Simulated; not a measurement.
Species: Ge18H24 rod of 3 cages (charge 0, multiplicity 1).

These are PBE-D3(BJ)/def2-SVP values and carry that method's errors. No frequencies were computed at this level.

Input:
```yaml
crystal:
  periodic: [false, false, false]
  atoms:
    - { symbol: Ge, position_ang: [1.367284, -1.3673, -0.217775] }
    - { symbol: Ge, position_ang: [-0.069037, -2.840212, 1.131219] }
    - { symbol: Ge, position_ang: [-0.000006, -0.000003, -1.780251] }
    - { symbol: Ge, position_ang: [2.840218, 0.069013, 1.131204] }
    - { symbol: Ge, position_ang: [-1.45573, -4.243459, -0.282832] }
    - { symbol: Ge, position_ang: [-1.473802, -1.473781, -3.068328] }
    - { symbol: Ge, position_ang: [-1.408763, -1.408753, 2.60067] }
    - { symbol: Ge, position_ang: [-1.367286, 1.367299, -0.217771] }
    - { symbol: Ge, position_ang: [1.473781, 1.47377, -3.068344] }
    - { symbol: Ge, position_ang: [1.408781, 1.408762, 2.600655] }
    - { symbol: Ge, position_ang: [4.243473, 1.455684, -0.282862] }
    - { symbol: Ge, position_ang: [-2.880683, -2.88065, -1.681949] }
    - { symbol: Ge, position_ang: [-2.840211, -0.069009, 1.131224] }
    - { symbol: Ge, position_ang: [0.000014, 0.000007, 3.978932] }
    - { symbol: Ge, position_ang: [0.069044, 2.840216, 1.131209] }
    - { symbol: Ge, position_ang: [2.880672, 2.880644, -1.68198] }
    - { symbol: Ge, position_ang: [-4.243475, -1.455685, -0.282827] }
    - { symbol: Ge, position_ang: [1.455728, 4.243458, -0.282857] }
    - { symbol: H, position_ang: [2.273013, -2.273043, -1.071507] }
    - { symbol: H, position_ang: [0.836717, -3.733353, 1.992622] }
    - { symbol: H, position_ang: [3.733355, -0.836746, 1.992607] }
    - { symbol: H, position_ang: [-0.59798, -5.179638, -1.117402] }
    - { symbol: H, position_ang: [-2.271571, -5.215342, 0.554751] }
    - { symbol: H, position_ang: [-0.637461, -2.304886, -4.031136] }
    - { symbol: H, position_ang: [-2.3049, -0.63743, -4.031134] }
    - { symbol: H, position_ang: [-2.292897, -2.292879, 3.49353] }
    - { symbol: H, position_ang: [-2.273021, 2.273039, -1.071499] }
    - { symbol: H, position_ang: [2.304872, 0.637416, -4.031152] }
    - { symbol: H, position_ang: [0.637433, 2.304872, -4.031149] }
    - { symbol: H, position_ang: [2.292921, 2.292891, 3.493506] }
    - { symbol: H, position_ang: [5.215369, 2.271519, 0.554711] }
    - { symbol: H, position_ang: [5.179638, 0.59792, -1.117432] }
    - { symbol: H, position_ang: [-3.759448, -3.759404, -2.580683] }
    - { symbol: H, position_ang: [-3.733341, 0.836753, 1.99263] }
    - { symbol: H, position_ang: [-0.836814, 0.836849, 4.93293] }
    - { symbol: H, position_ang: [0.836848, -0.836831, 4.932927] }
    - { symbol: H, position_ang: [-0.836703, 3.73336, 1.992615] }
    - { symbol: H, position_ang: [3.75943, 3.759395, -2.580722] }
    - { symbol: H, position_ang: [-5.179646, -0.597924, -1.117394] }
    - { symbol: H, position_ang: [-5.215365, -2.271517, 0.554756] }
    - { symbol: H, position_ang: [2.271575, 5.215344, 0.554717] }
    - { symbol: H, position_ang: [0.597972, 5.179634, -1.117424] }
basis:
  gaussian: { orbitals: def2-svp }
hamiltonian:
  xc: pbe
  dispersion: d3bj
relax:
  max_steps: 150
  f_tol: 0.02
scf:
  lower_state_search: "off"
```

Output:

```
Functional definition: PBE
these checks for a lower state are left out or cut short: stability, starts, cluster_reference, orbital_swaps, neighbouring_geometries, increment
7710 factors; their error is unknown
mean field evaluation 1: about -1017440.2175 eV, gradient 8.1e1 eV
mean field evaluation 2: about -1017437.9201 eV, gradient 9.4e1 eV
mean field evaluation 4: about -1017447.8503 eV, gradient 7.4e0 eV
mean field evaluation 8: about -1017447.9714 eV, gradient 4.3e-1 eV
mean field evaluation 16: about -1017447.3971 eV, gradient 1.0e-3 eV
mean field -1017447.39713662 eV, -37390.5021941551 hartree, gradient 6.5e-6 eV, S^2 0.000000; 0 other end points of the search recorded, 0 dependent functions left out
reference -1017447.39723068 eV, -37390.5021976117 hartree; 300, 300 occupied and 396, 396 virtual orbitals, 7710 factors
relax step   1: F+E_penalty+E_count = -1017449.99775843 eV  Δ(F+E_penalty+E_count) = +0.000e0 eV  max|allowed force component| = 6.721e-1 eV/Å  Δτ_max = 0.0000 Å  (20 SCF iters, accepted)
these checks for a lower state are left out or cut short: stability, starts, cluster_reference, orbital_swaps, neighbouring_geometries, increment
7710 factors; their error is unknown
mean field -1017447.71140567 eV, -37390.5137433297 hartree, gradient 2.3e-6 eV, S^2 0.000000; 0 other end points of the search recorded, 0 dependent functions left out
reference -1017447.71149822 eV, -37390.5137467311 hartree; 300, 300 occupied and 396, 396 virtual orbitals, 7710 factors
relax step   2: F+E_penalty+E_count = -1017450.31650721 eV  Δ(F+E_penalty+E_count) = -3.187e-1 eV  max|allowed force component| = 4.056e-1 eV/Å  Δτ_max = 0.1608 Å  (21 SCF iters, accepted)
these checks for a lower state are left out or cut short: stability, starts, cluster_reference, orbital_swaps, neighbouring_geometries, increment
7710 factors; their error is unknown
mean field evaluation 32: about -1017448.4238 eV, gradient 1.5e1 eV
mean field -1017447.84189271 eV, -37390.5185386400 hartree, gradient 1.5e-6 eV, S^2 0.000000; 0 other end points of the search recorded, 0 dependent functions left out
reference -1017447.84198616 eV, -37390.5185420743 hartree; 300, 300 occupied and 396, 396 virtual orbitals, 7710 factors
relax step   3: F+E_penalty+E_count = -1017450.43583793 eV  Δ(F+E_penalty+E_count) = -1.193e-1 eV  max|allowed force component| = 4.855e-2 eV/Å  Δτ_max = 0.0841 Å  (21 SCF iters, accepted)
these checks for a lower state are left out or cut short: stability, starts, cluster_reference, orbital_swaps, neighbouring_geometries, increment
7710 factors; their error is unknown
mean field -1017447.84269770 eV, -37390.5185682227 hartree, gradient 2.8e-6 eV, S^2 0.000000; 0 other end points of the search recorded, 0 dependent functions left out
reference -1017447.84279103 eV, -37390.5185716528 hartree; 300, 300 occupied and 396, 396 virtual orbitals, 7710 factors
relax step   4: F+E_penalty+E_count = -1017450.43940794 eV  Δ(F+E_penalty+E_count) = -3.570e-3 eV  max|allowed force component| = 1.199e-2 eV/Å  Δτ_max = 0.0185 Å  (21 SCF iters, accepted)
Total energy: -1017450.43950128 eV, -37390.6139989942 hartree
Atom 0 at     1.403520    -1.403537    -0.254654 Å, force     0.001468    -0.001468     0.003107 eV/Å
Atom 1 at    -0.016090    -2.835556     1.144854 Å, force     0.008036    -0.001359    -0.006818 eV/Å
Atom 2 at    -0.000006    -0.000003    -1.700053 Å, force     0.000000    -0.000000     0.011993 eV/Å
Atom 3 at     2.835561     0.016066     1.144840 Å, force     0.001359    -0.008037    -0.006818 eV/Å
Atom 4 at    -1.422789    -4.254709    -0.274553 Å, force     0.006458    -0.003957     0.006279 eV/Å
Atom 5 at    -1.428736    -1.428715    -3.093195 Å, force     0.007617     0.007617    -0.000058 eV/Å
Atom 6 at    -1.412903    -1.412893     2.572332 Å, force     0.003848     0.003848    -0.003107 eV/Å
Atom 7 at    -1.403522     1.403536    -0.254650 Å, force    -0.001468     0.001468     0.003107 eV/Å
Atom 8 at     1.428715     1.428704    -3.093210 Å, force    -0.007617    -0.007617    -0.000058 eV/Å
Atom 9 at     1.412921     1.412902     2.572317 Å, force    -0.003848    -0.003848    -0.003107 eV/Å
Atom 10 at     4.254723     1.422742    -0.274583 Å, force     0.003957    -0.006458     0.006279 eV/Å
Atom 11 at    -2.845950    -2.845917    -1.683053 Å, force     0.005581     0.005581    -0.006447 eV/Å
Atom 12 at    -2.835554    -0.016062     1.144859 Å, force    -0.001359     0.008036    -0.006818 eV/Å
Atom 13 at     0.000014     0.000007     3.991072 Å, force     0.000000     0.000000     0.007630 eV/Å
Atom 14 at     0.016097     2.835560     1.144845 Å, force    -0.008036     0.001359    -0.006818 eV/Å
Atom 15 at     2.845939     2.845911    -1.683084 Å, force    -0.005581    -0.005581    -0.006447 eV/Å
Atom 16 at    -4.254725    -1.422743    -0.274548 Å, force    -0.003957     0.006458     0.006279 eV/Å
Atom 17 at     1.422787     4.254708    -0.274577 Å, force    -0.006458     0.003957     0.006279 eV/Å
Atom 18 at     2.304189    -2.304220    -1.159837 Å, force    -0.001790     0.001790    -0.003590 eV/Å
Atom 19 at     0.899921    -3.724050     2.045988 Å, force    -0.004662     0.001012     0.003223 eV/Å
Atom 20 at     3.724052    -0.899950     2.045974 Å, force    -0.001012     0.004662     0.003223 eV/Å
Atom 21 at    -0.521143    -5.155059    -1.170032 Å, force    -0.002082    -0.001160    -0.002772 eV/Å
Atom 22 at    -2.302499    -5.187372     0.609803 Å, force    -0.002347     0.001640    -0.000257 eV/Å
Atom 23 at    -0.533023    -2.313269    -4.010851 Å, force    -0.000751    -0.001428     0.000618 eV/Å
Atom 24 at    -2.313282    -0.532991    -4.010848 Å, force    -0.001428    -0.000751     0.000618 eV/Å
Atom 25 at    -2.320550    -2.320531     3.462468 Å, force     0.001346     0.001346    -0.003548 eV/Å
Atom 26 at    -2.304198     2.304216    -1.159829 Å, force     0.001790    -0.001790    -0.003590 eV/Å
Atom 27 at     2.313253     0.532978    -4.010866 Å, force     0.001428     0.000751     0.000617 eV/Å
Atom 28 at     0.532995     2.313255    -4.010863 Å, force     0.000751     0.001428     0.000618 eV/Å
Atom 29 at     2.320573     2.320543     3.462444 Å, force    -0.001346    -0.001346    -0.003548 eV/Å
Atom 30 at     5.187399     2.302448     0.609763 Å, force    -0.001640     0.002347    -0.000257 eV/Å
Atom 31 at     5.155058     0.521083    -1.170062 Å, force     0.001160     0.002082    -0.002772 eV/Å
Atom 32 at    -3.746933    -3.746889    -2.585978 Å, force    -0.000856    -0.000856     0.003902 eV/Å
Atom 33 at    -3.724037     0.899957     2.045996 Å, force     0.001012    -0.004662     0.003223 eV/Å
Atom 34 at    -0.891174     0.891210     4.906657 Å, force     0.000521    -0.000521    -0.000614 eV/Å
Atom 35 at     0.891208    -0.891192     4.906653 Å, force    -0.000521     0.000521    -0.000614 eV/Å
Atom 36 at    -0.899907     3.724057     2.045982 Å, force     0.004662    -0.001012     0.003223 eV/Å
Atom 37 at     3.746915     3.746880    -2.586017 Å, force     0.000856     0.000856     0.003902 eV/Å
Atom 38 at    -5.155067    -0.521087    -1.170024 Å, force    -0.001160    -0.002082    -0.002772 eV/Å
Atom 39 at    -5.187395    -2.302446     0.609808 Å, force     0.001640    -0.002347    -0.000257 eV/Å
Atom 40 at     2.302504     5.187374     0.609769 Å, force     0.002347    -0.001640    -0.000257 eV/Å
Atom 41 at     0.521134     5.155055    -1.170054 Å, force     0.002082     0.001160    -0.002772 eV/Å
Dipole moment:     0.000000     0.000000     0.013028 e Å
Checks for a lower state left out: stability, starts, cluster_reference, orbital_swaps, neighbouring_geometries, increment
```

Cost: around 19 core-minutes (rough).
